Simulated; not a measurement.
Fm+, 99 electrons, occupied as [Rn] 5f12 7s1.

All-electron calculation, non-relativistic Kohn-Sham, exchange-only PBE, spin-unpolarised, spherical densities, point nucleus; relativity is left out, which matters for an element this heavy. Program: a radial shooting solver on a logarithmic mesh with Libxc functionals.

Energy parts (eV):
| part | energy |
|---|---|
| total | -851200.98 |
| kinetic | 851200.98 |
| electron-nucleus | -2019973.89 |
| Hartree | 330994.83 |
| exchange | -13422.89 |

Orbitals (lengths in bohr, moments of r in powers of bohr; <r^-3> diverges for s and p1/2; r(90%) holds 90 % of the orbital's charge):
orbital  occ.  eigenvalue (eV)  <r^-3>      <r>  r(90%)
1s          2        -119456.7       -  0.01511  0.0268
2s          2        -21070.52       -  0.06305  0.0965
2p          6        -20444.63   36510  0.05311  0.0855
3s          2        -5453.194       -   0.1560   0.227
3p          6        -5141.178    8418   0.1476   0.219
3d         10        -4558.113    1547   0.1274   0.196
4s          2        -1432.691       -   0.3279   0.465
4p          6        -1284.274    2265   0.3259   0.468
4d         10        -1006.342   386.7   0.3191   0.469
4f         14        -617.6351   104.4   0.3004   0.459
5s          2        -313.3603       -   0.6621   0.931
5p          6        -252.8107   578.1   0.6853   0.972
5d         10        -145.2562   84.10   0.7474    1.08
6s          2         -43.8709       -    1.524    2.18
6p          6         -27.7144   78.68    1.734    2.53
5f         12         -18.6184   12.79    1.026    1.62
7s          1          -7.4117       -    4.240    6.16

The highest occupied level is 7s at -7.412 eV. Virial ratio -V/T = 2.00000. The density falls to 0.001 e/bohr^3 at r = 4.60 bohr. For comparison, the ionisation energy in NIST's Atomic Spectra Database is 12.4 eV (semi-empirical). In exact Kohn-Sham theory the highest level is minus the ionisation energy, but local and semilocal functionals leave it too shallow, through self-interaction and a potential that decays too fast; potentials with the right tail come closer. Summed over all electrons, <r^2> = 75.61 bohr^2, which gives a Langevin (diamagnetic) susceptibility term of -59.9 x 10^-6 cm^3/mol.

Beside tabulated values, note that spin-unpolarised runs miss the spin-polarisation part of the exchange energy of open shells.

Timing: the calculation behind this took 0.21 s of wall time on one thread of Arm Neoverse N1. The host was shared with other jobs, which can slow a run.
